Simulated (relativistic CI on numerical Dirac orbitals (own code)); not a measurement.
**Md²²⁺: sensitivity of the levels to the model**

Base calculation: Dirac-Coulomb-Breit CI, orbitals from a KLI potential per configuration, QED by a radiative potential, unscaled Slater integrals.

Configuration list (outside the closed core [Kr] 4d10 4f14 5s2): 5p6 5d10 6s, 5p6 5d10 5f, 5p6 5d10 6p, 5p6 5d10 6d, 5p6 5d9 6s 5f, 5p6 5d10 6f, 5p6 5d9 6s2, 5p6 5d10 6g, 5p6 5d10 5g, 5p6 5d9 6s 5g, 5p6 5d10 7s, 5p5 5d10 6s 5f, 5p6 5d9 6s 6p, 5p6 5d10 7p, 5p6 5d10 7d, 5p6 5d9 6s 6d, 5p6 5d10 8s, 5p5 5d10 6s 5g. Double excitations out of closed p, d and f shells are left out; levels of such configurations are missing from the list, as are those of other unlisted configurations, and high levels can miss mixing partners.

The lowest level and the first level of each name with at least 55 % of one term (blank where a level has no safe partner in the second run):

```csv
Level,Base (cm⁻¹),Shift (cm⁻¹)
5p6 5d10 6s 2S_1/2,0,0
5p6 5d10 5f 2F°_5/2,90005,+1867
5p6 5d10 5f 2F°_7/2,119455,+1780
5p6 5d10 6p 2P°_1/2,281761,-102
5p6 5d10 6p 2P°_3/2,589687,+206
5p6 5d10 6d 2D_3/2,1028401,+255
5p6 5d10 6d 2D_5/2,1080985,+351
5p6 5d9 6s2 2D_5/2,1154896,+304
5p6 5d9 6s 5f 4P°_1/2,1168549,-858
5p6 5d9 6s 5f 4P°_3/2,1182437,-858
5p6 5d9 6s 5f 2P°_1/2,1195552,-851
5p6 5d9 6s 5f 4H°_11/2,1206417,-895
5p6 5d9 6s 5f 4H°_13/2,1220753,-803
5p6 5d9 6s 5f 2H°_11/2,1239258,-787
```

At this charge transitions that keep the count of f electrons are usually good to a few per cent. Levels that differ in their count of f electrons can be misplaced by several ten thousand cm⁻¹, since the correlation energy of f electrons is missing or only estimated; rates across such gaps can be off by orders of magnitude.

Problem. One thing was changed in a second run, which moved the levels as shown. Which?
A. one mean potential for all configurations
B. QED terms removed
C. Breit term removed
D. configuration mixing switched off

Solution. A. One mean potential for all configurations. One potential for all configurations removes the relaxation of the orbitals, which moves whole configurations and changes the integrals a little.

LS names give the leading component of a level, which can be under half, so a name can repeat, a term be missing and a line seem to break the LS rules.

Timing: of two timed runs behind this, the shorter needed 1 s of wall time and the longer 2.9 s, on one thread of Intel Xeon Platinum 8259CL (Skylake/Cascade Lake). The hosts were shared with other jobs.
